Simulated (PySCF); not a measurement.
Correlation energy of Np⁵⁷⁺ (neptunium, charge +57)

Starting occupation: [Kr]. Calculation: PySCF 2.14, in an even-tempered Gaussian basis (16 s from 9.6 bohr⁻², ratio 2.8; 14 p from 12 bohr⁻², ratio 2.8; 8 d from 22 bohr⁻², ratio 2.8; 4 f from 56 bohr⁻², ratio 3); X2C-1e with screened-nucleus spin-orbit coupling, Gaussian nucleus. Frozen: [Ne]; 26 electrons correlated; the 78 highest virtual spinors left out.

MP2 pair energies summed by pair of shells (mhartree):

```
       pair   energy  share (%)
3d3/2-3d5/2  -183.17       16.1
3d5/2-3d5/2  -130.21       11.4
4p3/2-4p3/2  -102.44        9.0
4p1/2-4p3/2   -87.82        7.7
3d5/2-4p3/2   -71.37        6.3
3d3/2-3d3/2   -56.71        5.0
3d5/2-3p3/2   -51.98        4.6
3d3/2-4p3/2   -45.88        4.0
3d5/2-4p1/2   -45.52        4.0
3d3/2-3p3/2   -35.86        3.2
3d3/2-4p1/2   -28.85        2.5
3d5/2-3p1/2   -23.43        2.1
4p1/2-4p1/2   -22.47        2.0
3d5/2-4s1/2   -20.62        1.8
3d5/2-3s1/2   -20.50        1.8
3p3/2-3p3/2   -20.19        1.8
3p3/2-4p3/2   -19.82        1.7
3p1/2-3p3/2   -19.35        1.7
3d3/2-3p1/2   -15.71        1.4
3d3/2-3s1/2   -14.21        1.2
3p3/2-4p1/2   -13.73        1.2
3d3/2-4s1/2   -13.32        1.2
4p3/2-4s1/2   -11.85        1.0
3p3/2-4s1/2   -11.55        1.0
3p3/2-3s1/2   -10.21        0.9
4s1/2-4s1/2    -9.20        0.8
3p1/2-4p3/2    -8.01        0.7
4p1/2-4s1/2    -8.01        0.7
3p1/2-3s1/2    -5.85        0.5
3p1/2-3p1/2    -5.35        0.5
```

Total MP2 correlation energy: -1138.0 mhartree.

At this charge the one-electron X2C treatment keeps the bare 1/r₁₂, with no two-electron picture change or Breit term. The effect here is smaller than on the frozen 1s shell.
